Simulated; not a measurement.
Results of a calculation; reference values are marked as such.
All-electron atom: At in [Hg] 6p5 (the NIST ground configuration).

Level of theory: scalar-relativistic Kohn-Sham, PBE, spin-polarised, spherical densities, finite nucleus; open shells are filled with parallel spins first (spin-orbit coupling, left out, can overturn this in heavy ions); Fermi nuclear charge, rms radius 5.5391 fm (a radial shooting solver on a logarithmic mesh with Libxc functionals).

Energy parts (hartree):
part                       energy
total                 -22859.9425
kinetic                26097.2751
electron-nucleus      -57264.2574
Hartree                 8718.0730
exchange-correlation    -411.0332

Orbitals (lengths in bohr, moments of r in powers of bohr; r(90%) holds 90 % of the orbital's charge):
| orbital | occ. | eigenvalue (hartree) | <1/r> | <r^2> | r(90%) | <r^4> |
|---|---|---|---|---|---|---|
| 1s up | 1 | -3522.684 | 107.2 | 0.0003253 | 0.0281 | 2.954e-07 |
| 1s down | 1 | -3522.683 | 107.2 | 0.0003253 | 0.0281 | 2.954e-07 |
| 2s up | 1 | -638.6919 | 25.21 | 0.004911 | 0.100 | 0.00004198 |
| 2s down | 1 | -638.6917 | 25.21 | 0.004911 | 0.100 | 0.00004198 |
| 2p up | 3 | -543.4464 | 21.86 | 0.004236 | 0.0961 | 0.00003569 |
| 2p down | 3 | -543.4460 | 21.86 | 0.004236 | 0.0961 | 0.00003569 |
| 3s up | 1 | -155.8392 | 9.337 | 0.03151 | 0.243 | 0.001496 |
| 3s down | 1 | -155.8388 | 9.337 | 0.03151 | 0.243 | 0.001496 |
| 3p up | 3 | -128.8017 | 8.373 | 0.03294 | 0.252 | 0.001698 |
| 3p down | 3 | -128.8013 | 8.373 | 0.03294 | 0.252 | 0.001698 |
| 3d up | 5 | -102.4231 | 7.833 | 0.02731 | 0.237 | 0.001304 |
| 3d down | 5 | -102.4228 | 7.833 | 0.02731 | 0.237 | 0.001304 |
| 4s up | 1 | -36.70215 | 4.040 | 0.1489 | 0.520 | 0.03185 |
| 4s down | 1 | -36.70151 | 4.040 | 0.1489 | 0.520 | 0.03184 |
| 4p up | 3 | -27.84315 | 3.612 | 0.1713 | 0.562 | 0.04308 |
| 4p down | 3 | -27.84248 | 3.612 | 0.1713 | 0.562 | 0.04308 |
| 4d up | 5 | -17.95991 | 3.255 | 0.1903 | 0.603 | 0.05655 |
| 4d down | 5 | -17.95915 | 3.255 | 0.1903 | 0.603 | 0.05654 |
| 4f up | 7 | -7.14809 | 2.883 | 0.2071 | 0.657 | 0.08088 |
| 4f down | 7 | -7.14723 | 2.883 | 0.2071 | 0.657 | 0.08087 |
| 5s up | 1 | -6.84814 | 1.741 | 0.6962 | 1.12 | 0.6898 |
| 5s down | 1 | -6.84630 | 1.741 | 0.6962 | 1.12 | 0.6896 |
| 5p up | 3 | -4.29403 | 1.498 | 0.9013 | 1.28 | 1.188 |
| 5p down | 3 | -4.29229 | 1.498 | 0.9008 | 1.28 | 1.186 |
| 5d up | 5 | -1.45770 | 1.169 | 1.451 | 1.67 | 3.422 |
| 5d down | 5 | -1.45382 | 1.171 | 1.444 | 1.67 | 3.378 |
| 6s up | 1 | -0.71977 | 0.6594 | 4.317 | 2.84 | 28.27 |
| 6s down | 1 | -0.70064 | 0.6624 | 4.296 | 2.83 | 28.10 |
| 6p up | 3 | -0.25495 | 0.4851 | 7.913 | 3.93 | 104.4 |
| 6p down | 2 | -0.23351 | 0.4827 | 8.078 | 3.98 | 110.8 |

The highest occupied level is 6p down at -6.354 eV. The density falls to 0.001 e/bohr^3 at r = 4.66 bohr. Summed over all electrons, <r^2> = 76.48 bohr^2, which gives a Langevin (diamagnetic) susceptibility term of -60.6 x 10^-6 cm^3/mol. Spin moment in Bohr magnetons: 1. The electron density at the nucleus is 3.807e+06 e/bohr^3 (large components only). The spin density at the nucleus is -6.226 e/bohr^3 (1s -0.430, 2s 0.144, 3s 0.151, 4s 0.077, 5s 0.423, 6s -6.591). For comparison, the ionisation energy in NIST's Atomic Spectra Database is 9.318 eV (measured). In exact Kohn-Sham theory the highest level is minus the ionisation energy, but local and semilocal functionals leave it too shallow, through self-interaction and a potential that decays too fast; potentials with the right tail come closer.

The calculation behind this took 0.32 s of wall time on one thread (processor not recorded).
